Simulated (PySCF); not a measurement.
Species: C₆H₁₂Cl₂Ge.
Structure used (PBE0-D3(BJ)/def2-SVP), in Å, numbered top down from 1:
```
atom  x, y, z in Å
Cl1    2.7022    0.3607    1.9813
C2     2.8721    0.4535    0.2052
Cl3    3.4806    2.0510   -0.3039
Ge4    1.1105    0.1207   -0.6479
C5    -0.1238    1.5151   -0.0691
C6    -1.5747    1.0527   -0.2193
C7    -1.8903   -0.2803    0.4624
C8    -1.2061   -1.5031   -0.1521
C9     0.3162   -1.5360    0.0205
H10    3.6415   -0.2779   -0.0716
H11    1.3462    0.1008   -2.1730
H12    0.0639    2.4515   -0.6151
H13    0.1107    1.7113    0.9910
H14   -2.2468    1.8284    0.1862
H15   -1.8312    0.9707   -1.2916
H16   -2.9806   -0.4392    0.4307
H17   -1.6248   -0.2142    1.5337
H18   -1.4623   -1.5490   -1.2265
H19   -1.6395   -2.4150    0.2934
H20    0.5763   -1.5993    1.0906
H21    0.7540   -2.4191   -0.4698
```

Definitions: NICS(0) = −σiso at the ring centroid; NICS(1) = −σiso and NICS(1)zz = −σzz at ±1 Å along the ring normal z. Level: GIAO KT2/pcSseg-1 (PySCF, non-relativistic, gas phase) on the PBE0-D3(BJ)/def2-SVP geometry, one conformer. Spin–orbit coupling is left out although an atom past zinc is present.

Ring bond lengths (Å): Ge4–C5 1.950, C5–C6 1.530, C6–C7 1.530, C7–C8 1.530, C8–C9 1.532, C9–Ge4 1.955.

Task: Give the NICS values of each ring in ppm.

Result: 
| ring | type | NICS(0) | NICS(1), two faces | NICS(1)zz, two faces | rms pucker (Å) | centre to ring atoms, mean (Å) |
| --- | --- | --- | --- | --- | --- | --- |
| Ge4–C5–C6–C7–C8–C9 | 6-membered ring with Ge; formal bonds all single | -1.4 | -1.6 / -1.4 | 5.9 / 4.9 | 0.23 | 1.61 |

Task: What do they say, and how far can they be read as aromaticity?

Result: 
- Ge4–C5–C6–C7–C8–C9: mean NICS(1)zz 5.4 ppm, deshielded. Ge4, C5, C6, C7, C8, C9 have four or more neighbours, and the NICS criterion for π rings isn't applied.

Task: What field does 7.05 T along the ring normal induce along that normal at the first NICS(1) probe listed for ring Ge4–C5–C6–C7–C8–C9, 1 Å off the ring?

Result: NICSzz × B0 = 5.9 ppm × 7.05 T = 42 μT, along the applied field.

Task: What are the shieldings of the ring atoms and their hydrogens in the same run (means over atoms taken as equivalent)?

Result: 
```tsv
atoms	environment	σ isotropic (ppm)
Ge4	germanium bonded to 3 C and H	1391.4
C5 (×2)	sp3 carbon bound to germanium	170.0
C6 (×2)	ring CH2 carbon	153.4
C7	ring CH2 carbon	150.4
H11	Ge–H hydrogen	26.70
H12 (×2)	methylene hydrogen	29.87
H13 (×2)	methylene hydrogen	29.91
H14 (×2)	methylene hydrogen	29.00
H15 (×2)	methylene hydrogen	29.75
H16	methylene hydrogen	29.49
H17	methylene hydrogen	29.91
```

Task: How do the values depend on the level or the medium?

Result: 
| level | NICS(0), Ge4–C5–C6–C7–C8–C9 | mean NICS(1)zz, Ge4–C5–C6–C7–C8–C9 |
| --- | --- | --- |
| KT2/pcSseg-1, gas | -1.4 | 5.4 |
| PBE0/pcSseg-1, gas | -1.8 | 5.1 |
| PBE0/pcSseg-1, IEF-PCM acetonitrile | -1.8 | 5.1 |
| PBE0/pcSseg-1, IEF-PCM chloroform | -1.8 | 5.1 |

The geometry is the same throughout; the continuum's cavity takes Bondi-type radii × 1.2.

Wall time of the runs with 21 atoms in the input: PBE0/pcSseg-1 NMR shielding (3 runs), 55 to 57 s each; KT2/pcSseg-1 NMR shielding, 65 s. They ran on one thread of Arm Neoverse V2. The times give a sense of scale, and aren't a controlled comparison. The hosts were shared with other jobs.
